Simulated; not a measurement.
C$_{2}$H$_{12}$FNSi, singlet: at a first-order saddle point.

Input (in.yaml):

```yaml
crystal:
  periodic: [false, false, false]
  atoms:
    - {symbol: Si, position_ang: [-0.701746, 0.058756, -0.081907]}
    - {symbol: C, position_ang: [0.437051, -1.126279, -1.583819]}
    - {symbol: H, position_ang: [-1.495306, -1.100582, 0.437681]}
    - {symbol: H, position_ang: [-1.464707, 0.516011, -1.287426]}
    - {symbol: C, position_ang: [-1.039859, 1.504082, 1.086412]}
    - {symbol: H, position_ang: [1.597526, 0.186490, 0.957058]}
    - {symbol: N, position_ang: [0.881491, -0.517460, 1.118197]}
    - {symbol: H, position_ang: [0.849512, 0.144924, -1.237241]}
    - {symbol: F, position_ang: [1.133982, 1.190584, -0.864109]}
    - {symbol: H, position_ang: [1.396417, -1.640900, -1.457009]}
    - {symbol: H, position_ang: [0.301992, -0.868117, -2.636636]}
    - {symbol: H, position_ang: [-0.344196, -1.853011, -1.350345]}
    - {symbol: H, position_ang: [-2.108871, 1.726538, 1.013427]}
    - {symbol: H, position_ang: [-0.494901, 2.393578, 0.764565]}
    - {symbol: H, position_ang: [-0.814386, 1.324254, 2.142019]}
    - {symbol: H, position_ang: [1.258551, -1.428814, 0.885343]}
    - {symbol: H, position_ang: [0.607448, -0.509955, 2.093890]}
basis:
  gaussian: {orbitals: def2-TZVPP}
hamiltonian: {xc: lda}
```

Command:

```bash
dft run in.yaml --threads 4 --pin off --events-out ev --progress --plain --max-ram 46080MiB --backend cuda --devices 0, --max-vram 37GiB
```

What the program printed:

```
Functional definition: SPW92
  name "SPW92"
  cite "Dirac, Proc. Camb. Phil. Soc. 26, 376 (1930) doi:10.1017/S0305004100016108"
  cite "Slater, Phys. Rev. 81, 385 (1951) doi:10.1103/PhysRev.81.385"
  cite "Perdew & Wang, Phys. Rev. B 45, 13244 (1992) doi:10.1103/PhysRevB.45.13244"
  exchange = slater_x
  correlation = pw_c
1667 factors; their error is unknown
mean field evaluation 1: about -14249.6256 eV, gradient 1.1e2 eV
mean field evaluation 2: about -14209.2687 eV, gradient 1.6e2 eV
mean field evaluation 4: about -14273.0781 eV, gradient 1.2e1 eV
mean field evaluation 8: about -14273.4168 eV, gradient 1.2e-1 eV
mean field evaluation 16: about -14273.3854 eV, gradient 1.2e-3 eV
mean field -14273.38544052 eV, -524.5372400910 hartree, gradient 6.9e-5 eV, S^2 0.000000; 0 other end points of the search recorded, 0 dependent functions left out
reference -14273.38548317 eV, -524.5372416584 hartree; 27, 27 occupied and 307, 307 virtual orbitals, 1667 factors
Total energy: -14273.38548317 eV, -524.5372416584 hartree
```

Hardware: 4 CPU threads of an AMD EPYC 7R13 and a share of one NVIDIA H100, shared host. Wall time 2.1 s; peak host memory 0.87 GiB.
